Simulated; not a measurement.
**Reading a saddle point**

A first-order saddle point of C3H8Si, closed shell, PBE0-D4/def2-TZVP, with one imaginary mode of 639i cm⁻¹:

| atom | x (Å) | y (Å) | z (Å) |
| --- | --- | --- | --- |
| Si1 | -0.6868 | 0.4375 | 0.7375 |
| C2 | 0.1544 | -1.2635 | 0.0025 |
| H3 | -1.7652 | 0.2830 | -0.3088 |
| H4 | -1.6812 | 0.4746 | 1.8917 |
| H5 | 0.5136 | 0.5655 | 1.6456 |
| C6 | 0.3101 | 1.5374 | -0.5838 |
| C7 | 0.8101 | 0.4648 | -1.0117 |
| H8 | -0.4454 | -1.7782 | 0.7764 |
| H9 | -0.1845 | -1.6765 | -0.9462 |
| H10 | 1.1905 | -1.5061 | 0.2332 |
| H11 | 0.3533 | 2.5934 | -0.7867 |
| H12 | 1.4311 | -0.1318 | -1.6496 |

Computed with an electronic-structure code (basis: def2-TZVPP and def2-QZVPP); correlated methods freeze the cores. Extrapolation: Hartree–Fock as exp(−7.88 √X), correlation as X^−2.97.

Task: Which contacts change along the imaginary mode, and what lies on either side? (Judge from chemistry; the calculation decides.)

Result: By the calculation: The step is CH₆Si ([CH3][SiH3]) + C₂H₂ (C#C) → C₃H₈Si (CC=C[SiH3]), with the molecules in contact on both sides. Shortening one way: Si1–C6, C2–C7; lengthening the same way: Si1–C2.
```json
{"pair": "Si1–C6", "one side (Å)": "3.78", "saddle (Å)": "1.99", "other side (Å)": "1.86"}
{"pair": "C2–C7", "one side (Å)": "4.08", "saddle (Å)": "2.11", "other side (Å)": "1.49"}
{"pair": "Si1–C2", "one side (Å)": "1.87", "saddle (Å)": "2.04", "other side (Å)": "3.30"}
```

Task: Which side is lower, and how far does the saddle lie above each? (Judge from chemistry; the value comes from the calculation.)

Result: Computed: The side with Si1–C6, C2–C7 short is lower by 1.520 eV; the saddle lies 4.678 eV above it and 3.159 eV above the other (CCSD(T) at an estimated basis limit (MP2 extrapolated from triple and quadruple zeta, plus CCSD(T) − MP2 in triple zeta); electronic energies).

The T1 diagnostic stays at or below 0.022.

Labels in which every atom is bracketed show which atoms are joined, not bond orders.

For scale, one of the runs: CCSD(T)/def2-TZVPP, 247 basis functions (an equivalent command: `dft run in.yaml --threads 4`). Time: 95 s of wall clock on 4 CPU threads; the host was shared. Peak host memory: 5 GiB.
